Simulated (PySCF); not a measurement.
Match each property card to its molecule.

Structures:
1. `BrC1CCC1`
2. `FC(C(=O)O)F`
3. `C=[CH][In]([CH2]C)[CH2]C`
4. `F[SiH2][CH2][GeH3]`
5. `[H]/N=C(/C)CC`

Card P (geometry PBE0-D3(BJ)/def2-SVP):
- Rotational constants A, B, C: 5.536, 3.456, 2.218 GHz
- Static isotropic polarisability (CAM-B3LYP/def2-SVPD): 34.5 au
- Largest of the computed one-bond spin–spin couplings (means over like bonds) (B3LYP/pcJ-1): 19F–13C -316.4 (×2), 13C–1H +186.0, 13C–13C +81.7, 17O–1H -76.6, 17O–13C +34.2, 17O–13C +28.5 Hz
- Lowest triplet excitation (Tamm–Dancoff) (TDA CAM-B3LYP/def2-SVPD): 5.13 eV
- Vertical ionisation energy (ΔSCF CAM-B3LYP/def2-SVPD): 11.64 eV
- Core binding energies (ΔSCF SCAN, pcX-2 on the ionised atom, pcseg-1 elsewhere, spin-free X2C): C1s 295.9, C1s 296.6, O1s 539.0, O1s 541.1, F1s 694.0 (×2) eV
- HOMO energy (CAM-B3LYP/def2-SVPD): -10.48 eV

Card Q (geometry PBE0-D3(BJ)/def2-SVP):
- Rotational constants A, B, C: 7.404, 3.802, 2.957 GHz
- Static isotropic polarisability (wB97X-D/def2-SVPD): 57.8 au
- Isotropic shieldings of nuclei other than C and H, by class (GIAO KT2/pcSseg-2): -61 (1 N) ppm
- Lowest singlet excitation (TDDFT wB97X-D/def2-SVPD): 5.52 eV (225 nm, f = 0.001)
- HOMO energy (wB97X-D/def2-SVPD): -9.30 eV
- Largest of the computed one-bond spin–spin couplings (means over like bonds) (B3LYP/pcJ-1, spin–dipole term left out for some pairs): 13C–1H +134.1 (×3), 13C–1H +133.6 (×3), 13C–1H +131.9 (×2), 13C–13C +49.6, 15N–1H -46.4, 13C–13C +37.5, 13C–13C +34.7, 15N–13C -3.7 Hz

Card R (geometry PBE0-D3(BJ)/def2-SVP):
- Rotational constants A, B, C: 2.085, 1.154, 0.791 GHz
- Static isotropic polarisability (CAM-B3LYP/def2-SVPD): 112.1 au
- Lowest triplet excitation (Tamm–Dancoff) (TDA CAM-B3LYP/def2-SVPD): 4.04 eV
- Dipole moment (CAM-B3LYP/def2-SVPD): 0.45 D
- HOMO energy (CAM-B3LYP/def2-SVPD): -7.90 eV

Card S (geometry PBE0-D3(BJ)/def2-SVP):
* Rotational constants A, B, C: 15.196, 1.106, 1.065 GHz
* Static isotropic polarisability (PBE0/def2-SVPD): 70.2 au
* 13C chemical shifts (computed TMS as zero) by class (GIAO PBE/pcSseg-2): -3.4 (1 C) ppm
* Core binding energies (ΔSCF SCAN, pcX-2 on the ionised atom, pcseg-1 elsewhere, spin-free X2C, 2p3/2 from a spin–orbit splitting computed afterwards within the 2p shell): Si2p3/2 107.8, C1s 290.3, F1s 692.1, Si1s 1847.7 eV
* Lowest triplet excitation (Tamm–Dancoff) (TDA PBE0/def2-SVPD): 7.09 eV

Card T (geometry PBE0-D3(BJ)/def2-SVP):
* Rotational constants A, B, C: 10.090, 1.635, 1.494 GHz
* Static isotropic polarisability (CAM-B3LYP/def2-SVPD): 68.5 au
* Dipole moment (CAM-B3LYP/def2-SVPD): 2.37 D
* Strongest line among the 10 lowest singlet transitions (TDDFT CAM-B3LYP/def2-SVPD): S7 at 8.27 eV (150 nm, f = 0.104)
* Core binding energies (ΔSCF SCAN, pcX-2 on the ionised atom, pcseg-1 elsewhere, spin-free X2C): C1s 290.8 (×2), C1s 290.9, C1s 291.7 eV
* Point group: Cs

All species are isolated and taken at one optimised geometry (atoms past krypton carry core potentials, spin–orbit coupling is left out); the electronic structure was computed with PySCF and density fitting. NMR classes are plain means over equivalent atoms (diastereotopic ones count apart unless rotation or inversion swaps them), as if these changed places fast.

Question: Which card belongs to which structure?

Answer: P = 2, Q = 5, R = 3, S = 4, T = 1. What ties each card to its structure:
- 1 (card T), C4H7Br, monoisotopic mass 134.0 u, 5 heavy atoms: core lines of C; point group Cs; an asymmetric top with C = 1.494 GHz; polarisability 68.5 au for 66 electrons; dipole 2.37 D.
- 2 (card P), C2H2F2O2, monoisotopic mass 96.0 u, 6 heavy atoms: core lines of C, F and O; an asymmetric top with C = 2.218 GHz; polarisability 34.5 au for 48 electrons.
- 3 (card R), C6H13In, monoisotopic mass 200.0 u, 7 heavy atoms: an asymmetric top with C = 0.791 GHz, the lowest such constant on the cards; polarisability 112.1 au for 98 electrons; dipole 0.45 D.
- 4 (card S), CH7FGeSi, monoisotopic mass 140.0 u, 4 heavy atoms: 1 C in 1 class; core lines of C, F and Si; an asymmetric top with C = 1.065 GHz; polarisability 70.2 au for 68 electrons. NMR values of atoms bound to Ge lack the spin–orbit term that these neighbours bring.
- 5 (card Q), C4H9N, monoisotopic mass 71.1 u, 5 heavy atoms: an asymmetric top with C = 2.957 GHz, the highest such constant on the cards; polarisability 57.8 au for 40 electrons.

Cost: 17 timed runs behind this (inputs of 8 to 20 atoms) took 16 s to 16 min of wall time each (median 30 s), on one thread of AMD EPYC (where recorded). For example: B3LYP/pcJ-1 indirect spin-spin coupling (2 runs, 8 to 14 atoms), 20 to 22 s each; PBE0-D3(BJ)/def2-SVP geometry optimisation (5 runs, 8 to 20 atoms), 16 s to 16 min each; KT2/pcSseg-2 NMR shielding (14 atoms), 41 s; TDDFT wB97X-D/def2-SVPD (14 atoms), 48 s; TDDFT CAM-B3LYP/def2-SVPD (3 runs, 8 to 20 atoms), 27 s to 3.7 min each; TDDFT PBE0/def2-SVPD (11 atoms), 1.8 min. This isn't a like-for-like benchmark. Some hosts were shared with other jobs, which can slow a run.
